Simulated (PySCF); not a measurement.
Structure elucidation problem

The spectra below were simulated for a compound C6H12O.

¹H NMR (500 MHz, computed): δ 6.40 (m, 1H), 5.46 (m, 1H), 5.35 (m, 1H), 4.16 (d, 2H), 3.41 (t, 2H), 1.73 (m, 2H), 0.94 (t, 3H).

¹³C{¹H} NMR (computed): δ 146.8 (CH), 120.6 (CH2), 79.2 (CH2), 78.5 (CH2), 27.9 (CH2), 11.6 (CH3).

Theoretical values (PySCF): GFN2-xTB geometry, PBE0/pcSseg-1 with gauge-including orbitals. Isolated molecule, rapidly exchanging positions averaged, non-relativistic, single conformer.

Chemical shifts δ = σref − σ; ¹H (σref 31.72) and ¹³C (σref 186.93) vs TMS, all at this level.

Question: Which candidate is it?
A. C=CCOCCC
B. CO/C=C\C(C)C
C. CC1CCOCC1
D. C/C=C(/C)COC
E. OC1CCCCC1
F. CO/C=C/C(C)C

Answer: A. 

- The formula gives 1 degree of unsaturation (no ring in the answer).
- 6 carbon signals for 6 carbons: no two carbons are equivalent.
- Carbon types of the structure: 1 × CH, 4 × CH2, 1 × CH3, which accounts for all hydrogens.
- δC 146.8: alkene CH; the olefinic region.
- δC 120.6: terminal =CH2 carbon; the olefinic region.
- δC 79.2: allylic sp3 CH2 bonded to O; pulled downfield by the heteroatom.
- δC 78.5: sp3 CH2 bonded to O; deshielded by the electronegative neighbour.
- δH 5.46, 5.35: hydrogen on a terminal =CH2 carbon; olefinic region.

The others: CO/C=C/C(C)C would give 5 carbon signals, not 6; CC1CCOCC1 would give 4 carbon signals, not 6; C/C=C(/C)COC would give 5 signals for carbon-bound and other non-exchanging H, not 7; OC1CCCCC1 would give 4 carbon signals, not 6; CO/C=C\C(C)C would give 5 carbon signals, not 6.

Shifts are as computed. Against solution values, carbons near 30 ppm lie about +3 ppm off and those near 130 ppm about +5 ppm. Of 1211 compounds with measured shifts, 218 miss one by over three times the rms of a fit or turn the order of signals round; such compounds aren't used in these exercises. No couplings were computed; multiplicities are counted from neighbouring protons, with m where these are inequivalent, close in shift, in a saturated or five-membered ring or joined by F or P, and br s for small geminal =CH2 splittings.

Time and hardware: 6 timed runs behind this (PBE0/pcSseg-1 NMR shielding; inputs of 19 atoms) took 22 to 93 s of wall time each (median 24 s), on one thread (processor not recorded).
